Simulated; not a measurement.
Consider the cleavage of the Si–Si bond: `B[SiH](S)[SiH2]C` + H–F → `B[SiH](F)S` + `C[SiH3]`.

Gas-phase electronic energies from the program, PBE0-D4/def2-TZVP geometries. CCSD(T)/CBS is the MP2 limit (def2-TZVPP, def2-QZVPP) plus CCSD(T) − MP2 in def2-TZVPP, frozen cores. This one scheme is used for every species. DFT in def2-TZVPP. B3LYP here is the variant with VWN-RPA as its local correlation; programs differ in this. One conformer a species, not always the lowest. Close contacts that the SMILES don't draw, and that count in the energies: S···B 2.08 Å in `B[SiH](F)S`.

| level | ΔE (kcal/mol) | difference from CCSD(T)/CBS |
| --- | --- | --- |
| PBE-D4 | -33.3 | -1.7 |
| r2SCAN-D4 | -35.8 | -4.2 |
| PBE0-D4 | -31.9 | -0.3 |
| ωB97M-V | -35.8 | -4.2 |
| B2PLYP | -35.2 | -3.6 |
| PBE | -35.3 | -3.7 |
| r2SCAN | -36.5 | -4.9 |
| PBE0 | -33.9 | -2.3 |
| B3LYP | -35.6 | -4.0 |
| HF/def2-TZVPP | -28.8 | 2.8 |
| MP2/def2-TZVPP | -34.5 | -2.9 |
| CCSD/def2-TZVPP | -31.5 | 0.1 |
| CCSD(T)/def2-TZVPP | -32.2 | -0.6 |
| HF/def2-QZVPP | -29.2 | 2.4 |
| MP2/def2-QZVPP | -34.3 | -2.7 |
| HF/CBS(def2) | -29.3 | 2.3 |
| CCSD(T)/CBS | -31.6 | 0 |

Largest T1 diagnostic among the species: 0.013.

In def2-TZVPP, CCSD(T) changes the Hartree–Fock value by −3.4 kcal/mol (the triples alone add −0.7 kcal/mol) and MP2 changes it by −5.7 kcal/mol. The D4 term adds +3.1 kcal/mol with B3LYP and +1.9 kcal/mol with PBE0; it sums over pairs of atoms, weighted by their polarisabilities, and B3LYP, whose exchange is more repulsive, gets the larger term.

CCSD(T)/CBS has its own doubt, a few kJ/mol and more with outer-core shells, so smaller differences from it don't rank the levels.

Wall-clock times of runs on species here (2 to 14 atoms): CCSD(T)/def2-QZVPP single point, 0.75 s on 2 threads; B97M-V/def2-TZVPP single point (3 runs), 0.45 to 8 s each on 2 to 4 threads; PBE0-D4/def2-TZVP relaxation (4 runs), 0.76 to 64 s each on 2 to 4 threads; MP2/def2-QZVPP single point (2 runs), 16 to 44 s each on 2 to 4 threads. They ran on various AMD EPYC and Arm Neoverse processors (where recorded). Some hosts were shared, so the times are rough. The program was a development build.
